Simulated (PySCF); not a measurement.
# Cf⁸⁹⁺ (californium, charge +89) across methods

[He] 2s2 2p5, 2P determinant. Calculation: PySCF 2.14, in an uncontracted even-tempered set (17 s from 80 bohr⁻², ratio 2.2; 10 p from 100 bohr⁻², ratio 2.2; 5 d from 400 bohr⁻², ratio 2.4; 5 f from 590 bohr⁻², ratio 2.4; 4 g from 890 bohr⁻², ratio 2.4); no relativity, point nucleus.

```csv
method,E (hartree),mean ε 2s β (eV),mean ε 2p α (eV),mean ε 2p β (eV),Σ⟨r²⟩ (bohr²),⟨S²⟩
r2SCAN,-17319.86,-29088.3,-28691.7,-28652.8,0.02695,0.750
BHandHLYP,-17319.76,-29171.2,-28775.6,-28735.0,0.02696,0.750
UHF,-17319.51673,-29277.1,-28883.4,-28838.5,0.02695,0.750
r2SCAN0,-17319.87,-29135.8,-28740.0,-28699.6,0.02695,0.750
LDA,-17308.03,-29049.8,-28655.8,-28615.8,0.02698,0.750
PBE0,-17318.83,-29116.6,-28719.5,-28680.8,0.02696,0.750
PBE,-17318.47,-29062.4,-28664.3,-28627.7,0.02697,0.750
```

A non-relativistic calculation at this Z misses sizeable relativistic shifts. Spin-orbit coupling, absent here, splits the open shell strongly.
